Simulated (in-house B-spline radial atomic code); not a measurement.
Inner levels of radium as electrons are removed. A shift is the extra binding of the orbital against the neutral atom ([Rn] 7s2). The density at the nucleus is averaged over the nuclear charge. Computed with a radial B-spline atomic code at the basis-set limit: Dirac-Hartree-Fock, average of the configuration, finite nuclei.

```csv
ion,configuration,shift of 2s1/2 (eV),shift of 4d3/2 (eV),shift of 3d5/2 (eV),radius of 2s1/2 (bohr),radius of 4d3/2 (bohr),radius of 3d5/2 (bohr),Σ<r²> (bohr²),change of density at nucleus (bohr⁻³)
Ra15+,[Xe] 4f14 5d5,280.61,270.84,276.95,0.060431,0.37582,0.14841,15.613,-732.49
Ra16+,[Xe] 4f14 5d4,312.38,300.49,307.93,0.06043,0.37557,0.1484,14.531,-551.55
Ra17+,[Xe] 4f14 5d3,344.97,330.77,339.67,0.060429,0.37529,0.14839,13.498,-361.28
Ra18+,[Xe] 4f14 5d2,?,?,?,?,?,?,?,?
Ra19+,[Xe] 4f14 5d1,?,?,?,?,?,?,?,?
Ra20+,[Xe] 4f14,447.58,425.34,439.28,0.060426,0.37432,0.14834,10.658,263.51
```

Fill in the row of Ra18+.

shift of 2s1/2 (eV): 378.38; shift of 4d3/2 (eV): 361.68; shift of 3d5/2 (eV): 372.14; radius of 2s1/2 (bohr): 0.060428; radius of 4d3/2 (bohr): 0.37499; radius of 3d5/2 (bohr): 0.14837; Σ<r²> (bohr²): 12.511; change of density at nucleus (bohr⁻³): -161.99.

Fill in the row of Ra19+.

shift of 2s1/2 (eV): 412.58; shift of 4d3/2 (eV): 393.21; shift of 3d5/2 (eV): 405.35; radius of 2s1/2 (bohr): 0.060427; radius of 4d3/2 (bohr): 0.37466; radius of 3d5/2 (bohr): 0.14835; Σ<r²> (bohr²): 11.565; change of density at nucleus (bohr⁻³): 46.31.

Timing: 7 timed runs behind this needed 0.99 to 3.2 s of wall time each (median 1.2 s), on one thread (processor not recorded).
